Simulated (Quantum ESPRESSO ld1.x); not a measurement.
Results of a calculation; reference values are marked as such.
All-electron atom: Cm V in [Rn] 5f6.

Code: ld1.x of Quantum ESPRESSO 7.5. Model: scalar-relativistic Kohn-Sham, LDA (Slater exchange, Perdew-Zunger correlation), spin-polarised, spherical densities, point nucleus; open shells are filled with parallel spins first.

Energy parts (eV):
part                      energy
total                  -849204.9
kinetic                1019927.6
electron-nucleus      -2165670.5
Hartree                 309973.7
exchange-correlation    -13435.8

Orbitals (lengths in bohr, moments of r in powers of bohr; r(max) is where P^2 peaks):
orbital,occ.,eigenvalue (eV),<r^4>,r(max),<r>
1s up,1,-128932,1.550e-07,0.007493,0.01278
1s down,1,-128932,1.550e-07,0.007493,0.01278
2s up,1,-24544.5,0.00002079,0.04514,0.05366
2s down,1,-24544.4,0.00002079,0.04514,0.05366
2p up,3,-20061.2,0.00001987,0.03910,0.05066
2p down,3,-20061.2,0.00001986,0.03910,0.05066
3s up,1,-6315.19,0.0007324,0.1282,0.1386
3s down,1,-6314.45,0.0007323,0.1282,0.1386
3p up,3,-5084.66,0.0009056,0.1321,0.1439
3p down,3,-5083.88,0.0009055,0.1321,0.1439
3d up,5,-4091.64,0.0007029,0.1082,0.1312
3d down,5,-4091.01,0.0007028,0.1082,0.1312
4s up,1,-1681.62,0.01449,0.2847,0.2988
4s down,1,-1681.07,0.01448,0.2847,0.2988
4p up,3,-1280.67,0.02063,0.3067,0.3240
4p down,3,-1280.16,0.02061,0.3067,0.3240
4d up,5,-903.412,0.02557,0.3093,0.3353
4d down,5,-902.850,0.02552,0.3093,0.3352
4f up,7,-512.189,0.02744,0.2660,0.3276
4f down,7,-511.404,0.02733,0.2660,0.3274
5s up,1,-416.571,0.2459,0.5846,0.6127
5s down,1,-414.165,0.2439,0.5838,0.6114
5p up,3,-289.679,0.4108,0.6524,0.6922
5p down,3,-286.687,0.4074,0.6512,0.6905
5d up,5,-163.253,0.7994,0.7315,0.8027
5d down,5,-159.789,0.7966,0.7295,0.8011
5f up,6,-47.7525,4.375,0.9085,1.139
5f down,0,-44.3626,4.895,0.9078,1.160
6s up,1,-96.5369,5.246,1.219,1.316
6s down,1,-93.4439,5.450,1.224,1.326
6p up,3,-64.4768,11.58,1.450,1.594
6p down,3,-62.1859,12.31,1.462,1.617

The highest occupied level is 5f up at -47.752 eV. For comparison, the ionisation energy in NIST's Atomic Spectra Database is 51 eV (theoretical). In exact Kohn-Sham theory the highest level is minus the ionisation energy, but local and semilocal functionals leave it too shallow, through self-interaction and a potential that decays too fast; potentials with the right tail come closer.

Beside tabulated values, note that scalar-relativistic runs lack spin-orbit coupling.

Run time: the run behind this took 2.5 s of wall time on one thread (processor not recorded).
